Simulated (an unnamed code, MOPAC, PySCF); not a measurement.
Approach curve of the dimer CH6Si ··· CO (SMILES C[SiH3] and [C-]#[O+]). Monomers: optimised at B3LYP-D3(BJ) (def2-TZVP), held rigid. Orientation: a higher rigid-body minimum at GFN2-xTB. Only R, the distance of the centres of mass, is varied, so the lowest point isn't the relaxed dimer.

Geometry at R = 4.34 Å (first 8 atoms: monomer A):
```
10

Si    -0.8816     0.1042    -0.0221
C      0.9810    -0.1160     0.0246
H     -1.4881    -0.7908    -1.0378
H     -1.2337     1.5039    -0.3649
H     -1.4788    -0.2165     1.2974
H      1.2448    -1.1447     0.2765
H      1.4317     0.5408     0.7708
H      1.4248     0.1190    -0.9445
C      2.9586     0.9290     2.2409
O      3.6102     0.0352     2.4458
```

- AM1, restricted, heats of formation (MOPAC)
- RKS-B3LYP/LANL2DZ = restricted B3LYP/LANL2DZ, with its core potentials past Ne, no counterpoise correction (PySCF 2.14.0)
- RKS-B3LYP/3-21G = PySCF with restricted B3LYP/3-21G, no counterpoise correction
- CCSD(T)/aug-cc-pVDZ = CCSD(T) on RHF/aug-cc-pVDZ, frozen core, counterpoise-corrected run with the unnamed code

Interaction energies in kJ/mol; the last columns give the difference from CCSD(T):

```
R / Å    AM1  RKS-B3LYP/LANL2DZ  RKS-B3LYP/3-21G  CCSD(T)/aug-cc-pVDZ  AM1 − CCSD(T)/aug-cc-pVDZ  RKS-B3LYP/LANL2DZ − CCSD(T)/aug-cc-pVDZ  RKS-B3LYP/3-21G − CCSD(T)/aug-cc-pVDZ
-----  -----  -----------------  ---------------  -------------------  -------------------------  ---------------------------------------  -------------------------------------
3.92   19.38              37.79            32.38                47.61                     -28.23                                    -9.82                                 -15.23
4.18    5.83              14.57             9.46                19.74                     -13.91                                    -5.17                                 -10.28
4.34    1.50               7.08             2.66                10.57                      -9.07                                    -3.48                                  -7.91
4.57   -0.97               1.38            -1.87                 3.35                      -4.32                                    -1.97                                  -5.22
4.73   -1.05              -0.47            -2.98                 0.83                      -1.88                                    -1.30                                  -3.81
5.07   -0.30              -1.56            -2.95                -1.19                       0.89                                    -0.37                                  -1.76
5.37    0.01              -1.24            -2.03                -1.37                       1.39                                     0.13                                  -0.65
5.84    0.01              -0.53            -0.74                -0.99                       1.00                                     0.46                                   0.25
6.52   -0.04              -0.12            -0.10                -0.48                       0.44                                     0.36                                   0.38
7.56   -0.02              -0.03            -0.02                -0.16                       0.14                                     0.14                                   0.14
8.84   -0.01              -0.01            -0.01                -0.05                       0.05                                     0.05                                   0.05
```

AM1 is furthest from CCSD(T)/aug-cc-pVDZ at 3.92 (-28.23 kJ/mol, below); its mean absolute difference over the points is 5.57 kJ/mol.

RKS-B3LYP/LANL2DZ is furthest from CCSD(T)/aug-cc-pVDZ at 3.92 (-9.82 kJ/mol, below); its mean absolute difference over the points is 2.11 kJ/mol.

RKS-B3LYP/3-21G is furthest from CCSD(T)/aug-cc-pVDZ at 3.92 (-15.23 kJ/mol, below); its mean absolute difference over the points is 4.15 kJ/mol.
